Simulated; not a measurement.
The mean radii <r> (bohr) of the occupied orbitals of an atom or ion are listed with their occupations. Calculated with a radial shooting solver on a logarithmic mesh with Libxc functionals: scalar-relativistic Kohn-Sham, exchange-only PBE, spin-polarised, spherical densities, finite nucleus; Fermi nuclear charge, rms radius of each element as measured or else 0.836 A^(1/3) + 0.57 fm.

| orbital | occ. | <r> |
|---|---|---|
| 1s up | 1 | 0.009982 |
| 1s down | 1 | 0.009982 |
| 2s up | 1 | 0.04190 |
| 2s down | 1 | 0.04190 |
| 2p up | 3 | 0.04205 |
| 2p down | 3 | 0.04205 |
| 3s up | 1 | 0.1093 |
| 3s down | 1 | 0.1093 |
| 3p up | 3 | 0.1187 |
| 3p down | 3 | 0.1187 |
| 3d up | 5 | 0.1095 |
| 3d down | 5 | 0.1095 |
| 4s up | 1 | 0.2332 |
| 4s down | 1 | 0.2332 |
| 4p up | 3 | 0.2612 |
| 4p down | 3 | 0.2612 |
| 4d up | 5 | 0.2698 |
| 4d down | 5 | 0.2697 |
| 4f up | 7 | 0.2564 |
| 4f down | 7 | 0.2564 |
| 5s up | 1 | 0.4613 |
| 5s down | 1 | 0.4614 |
| 5p up | 3 | 0.5331 |
| 5p down | 3 | 0.5330 |
| 5d up | 5 | 0.6026 |
| 5d down | 5 | 0.6023 |
| 6s up | 1 | 0.9486 |
| 6s down | 1 | 0.9477 |
| 5f up | 7 | 0.7287 |
| 5f down | 7 | 0.7273 |
| 6p up | 3 | 1.189 |
| 6p down | 2 | 1.189 |
| 7s up | 1 | 2.416 |
| 6d up | 5 | 1.745 |
| 6d down | 5 | 1.750 |
| 7d up | 1 | 10.31 |

Name the element and its charge. Open shells, if any, are filled with parallel spins first.

Answer. Z = 111, roentgenium, charge 0: Rg in [Hg] 5f14 6p5 6d10 7s1 7d1. The 1s radius gives Z: for a bare nucleus <r> = (2 gamma + 1)/(2Z) with gamma = sqrt(1 - (Z/c)^2), 0.009788 bohr for Z = 111, and screening makes it slightly larger (0.009982 here). The occupations add up to 111, and the charge is Z minus that.

Time and hardware: the calculation behind this needed 0.47 s of wall time on one thread (processor not recorded).
